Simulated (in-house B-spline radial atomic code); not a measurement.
## The protactinium ion Pa⁶⁺: [Ne] 3s1 3p6 3d10 4s2 4p6 4d10 4f14 5s2 5p6 5d10 6s2 6p6 (with a hole in an inner shell)

Level of theory: Dirac-Hartree-Fock, average of configuration, Fermi nucleus of rms radius 5.69952 fm; calculated with a B-spline radial code for spherical atoms.

Screening seen three ways: the hydrogenic charge with the same mean radius, Z_r = [3n² - l(l+1)]/(2<r>), the one with the same energy, Z_e = n√(-2ε), and Slater's rules. Values are occupation-weighted means over j. An effective charge above Z reflects the relativistic contraction of the inner shells.

```json
{"shell": "1s", "electrons": "2", "ε (eV)": "-113620", "<r> (bohr)": "0.01388", "Z_r": "108.08", "Z_e": "91.38", "Slater": "90.70"}
{"shell": "2s", "electrons": "2", "ε (eV)": "-21457", "<r> (bohr)": "0.05749", "Z_r": "104.37", "Z_e": "79.42", "Slater": "86.85"}
{"shell": "2p", "electrons": "6", "ε (eV)": "-18250", "<r> (bohr)": "0.05334", "Z_r": "93.74", "Z_e": "73.25", "Slater": "86.85"}
{"shell": "3s", "electrons": "1", "ε (eV)": "-5589.8", "<r> (bohr)": "0.1495", "Z_r": "90.30", "Z_e": "60.81", "Slater": "80.10"}
{"shell": "3p", "electrons": "6", "ε (eV)": "-4649.5", "<r> (bohr)": "0.1522", "Z_r": "82.13", "Z_e": "55.46", "Slater": "80.10"}
{"shell": "3d", "electrons": "10", "ε (eV)": "-3710.4", "<r> (bohr)": "0.1397", "Z_r": "75.16", "Z_e": "49.54", "Slater": "70.85"}
{"shell": "4s", "electrons": "2", "ε (eV)": "-1526.9", "<r> (bohr)": "0.3232", "Z_r": "74.27", "Z_e": "42.37", "Slater": "64.10"}
{"shell": "4p", "electrons": "6", "ε (eV)": "-1216.2", "<r> (bohr)": "0.3445", "Z_r": "66.76", "Z_e": "37.82", "Slater": "64.10"}
{"shell": "4d", "electrons": "10", "ε (eV)": "-855.62", "<r> (bohr)": "0.3586", "Z_r": "58.56", "Z_e": "31.72", "Slater": "52.85"}
{"shell": "4f", "electrons": "14", "ε (eV)": "-489.19", "<r> (bohr)": "0.3538", "Z_r": "50.88", "Z_e": "23.98", "Slater": "41.45"}
{"shell": "5s", "electrons": "2", "ε (eV)": "-412.51", "<r> (bohr)": "0.676", "Z_r": "55.47", "Z_e": "27.53", "Slater": "34.35"}
{"shell": "5p", "electrons": "6", "ε (eV)": "-310.92", "<r> (bohr)": "0.7494", "Z_r": "48.71", "Z_e": "23.90", "Slater": "34.35"}
{"shell": "5d", "electrons": "10", "ε (eV)": "-186.13", "<r> (bohr)": "0.8738", "Z_r": "39.48", "Z_e": "18.49", "Slater": "20.85"}
{"shell": "6s", "electrons": "2", "ε (eV)": "-123.94", "<r> (bohr)": "1.426", "Z_r": "37.86", "Z_e": "18.11", "Slater": "14.25"}
{"shell": "6p", "electrons": "6", "ε (eV)": "-92.591", "<r> (bohr)": "1.637", "Z_r": "32.38", "Z_e": "15.65", "Slater": "14.25"}
```

The least bound orbital is 6p3/2 at -88.67 eV, and it is also the most diffuse (<r> = 1.687 bohr). The part-filled 3s shell lies below the filled 6p shell in orbital energy.

Spin-orbit splittings of the orbital energies (j = l + 1/2 above j = l - 1/2 when positive): 2p 3635 eV, 3p 849 eV, 3d 172.5 eV, 4p 225.9 eV, 4d 42.32 eV, 4f 11.14 eV, 5p 53.85 eV, 5d 8.437 eV, 6p 11.78 eV.

For the 1s electron the small component carries 12.4 % of the norm, the zero-frequency Breit interaction raises the level by 489 eV, self-energy by 334.9 eV, and vacuum polarisation lowers it by 82.21 eV.

The run behind this took 1.2 s on one thread (processor not recorded).
